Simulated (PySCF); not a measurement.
BF2H3Si, SMILES FB(F)[SiH3]. Atoms are numbered in the order given.

```xyz
7

B     -0.4469     0.1871    -0.3321
F     -1.5944    -0.4663    -0.4596
F     -0.3434     1.3189    -1.0189
Si     1.0875    -0.4793     0.8305
H      1.4695     0.5801     1.8061
H      2.2690    -0.7638    -0.0325
H      0.7110    -1.7154     1.5669
```
Charge 0, spin multiplicity 1.

Geometry: TPSSh-D3(BJ)/def2-SVP.

The numbers are results of CAM-B3LYP/def2-TZVPD (PySCF), not measurements.

Atomic charges (e):

| atom | IAO | meta-Löwdin |
|---|---|---|
| B1 | 0.52 | 0.49 |
| F2 | -0.31 | -0.29 |
| F3 | -0.31 | -0.29 |
| Si4 | 0.43 | 0.33 |
| H5 | -0.11 | -0.08 |
| H6 | -0.11 | -0.08 |
| H7 | -0.11 | -0.08 |
